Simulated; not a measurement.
Consider the formal exchange of groups at the Se–Si bond: `C[SiH2][Se]C#N` + `CCF` → `C[Se]C#N` + `C[SiH2]CF`.

Calculated with an electronic-structure code (gas phase, PBE0-D4/def2-TZVP geometries, no zero-point term in ΔE). CBS: MP2 limit from def2 TZ/QZ plus the TZ coupled-cluster correction, frozen cores. DFT in def2-TZVPP. For Se outer-core shells are correlated without core-valence functions, which leaves a few kJ/mol of doubt a bond. Scalar relativity is left out up to krypton. One conformer a species, not always the lowest.

`C[SiH2][Se]C#N`:

```xyz
10

C    -0.968    0.744    0.554
Si    0.287    0.625   -0.807
Se    2.135   -0.590   -0.105
C     1.115   -2.033    0.373
N     0.467   -2.938    0.682
H    -0.551    1.247    1.428
H    -1.298   -0.255    0.849
H    -1.839    1.306    0.207
H     0.906    1.927   -1.162
H    -0.254   -0.034   -2.019
```

`CCF`:

```xyz
8

C    -0.726   -0.062   -0.248
C     0.684    0.131    0.236
F     1.302   -1.099    0.406
H    -1.209    0.909   -0.381
H    -1.307   -0.640    0.472
H    -0.738   -0.586   -1.206
H     0.711    0.646    1.201
H     1.282    0.701   -0.481
```

`C[Se]C#N`:

Cartesian coordinates in Å:
```
C 0.142 -0.936 -0.388
Se -1.021 0.604 -0.657
C -0.285 1.651 0.650
N 0.163 2.331 1.469
H 1.174 -0.653 -0.574
H -0.184 -1.674 -1.120
H 0.011 -1.323 0.619
```

`C[SiH2]CF`:

Cartesian coordinates in Å:
```
C 1.388 -0.524 -0.548
Si -0.336 0.180 -0.659
C -1.112 0.315 1.065
F -0.306 1.094 1.895
H 1.861 -0.562 -1.532
H 1.372 -1.537 -0.139
H 2.007 0.097 0.104
H -0.316 1.531 -1.283
H -1.232 -0.700 -1.463
H -1.222 -0.671 1.531
H -2.105 0.775 1.028
```

| level | ΔE (kcal/mol) | difference from CCSD(T)/CBS |
| --- | --- | --- |
| PBE-D4 | 23.9 | -1.0 |
| r2SCAN-D4 | 24.6 | -0.3 |
| PBE0-D4 | 25.1 | 0.2 |
| ωB97X-V | 24.0 | -0.9 |
| ωB97M-V | 24.0 | -0.9 |
| B2PLYP | 23.7 | -1.2 |
| PBE | 23.4 | -1.5 |
| r2SCAN | 24.5 | -0.4 |
| PBE0 | 24.6 | -0.3 |
| HF/def2-TZVPP | 25.1 | 0.2 |
| MP2/def2-TZVPP | 25.1 | 0.2 |
| SCS-MP2/def2-TZVPP | 24.2 | -0.7 |
| HF/def2-QZVPP | 25.0 | 0.1 |
| SCS-MP2/def2-QZVPP | 24.6 | -0.3 |
| HF/CBS(def2) | 25.0 | 0.1 |
| CCSD/CBS(def2) | 24.9 | 0.0 |
| CCSD(T)/CBS | 24.9 | 0 |

Largest T1 diagnostic among the species: 0.012.

The D4 term adds +0.8 kcal/mol with B3LYP and +0.5 kcal/mol with PBE0; it sums over pairs of atoms, weighted by their polarisabilities, and B3LYP, whose exchange is more repulsive, gets the larger term. From PBE to PBE0 (25 % exact exchange), in def2-TZVPP and without D4, ΔE moves by +1.3 kcal/mol.

B3LYP here is the variant with VWN-RPA as its local correlation; programs differ in this.

CCSD(T)/CBS has its own doubt, a few kJ/mol and more with outer-core shells, so smaller differences from it don't rank the levels.

Wall times of runs on species here (7 to 11 atoms): PBE-D4/def2-TZVPP single point (4 runs), 1.6 to 3.5 s each on 2 to 4 threads; r2SCAN-D4/def2-TZVPP single point (4 runs), 3 to 7 s each on 2 to 4 threads; B97M-V/def2-TZVPP single point (3 runs), 5.5 to 13 s each on 2 threads; wB97M-V/def2-TZVPP single point (4 runs), 6.5 to 18 s each on 2 to 4 threads; PBE0-D4/def2-TZVP relaxation (4 runs), 9.5 to 26 s each on 2 to 4 threads; CCSD(T)/def2-TZVPP single point (4 runs), 9.5 s to 8.8 min each on 2 to 4 threads. They ran on Arm Neoverse V1 or Arm Neoverse V2 (where recorded). Some hosts were shared, so the times are rough. The program was a development build.
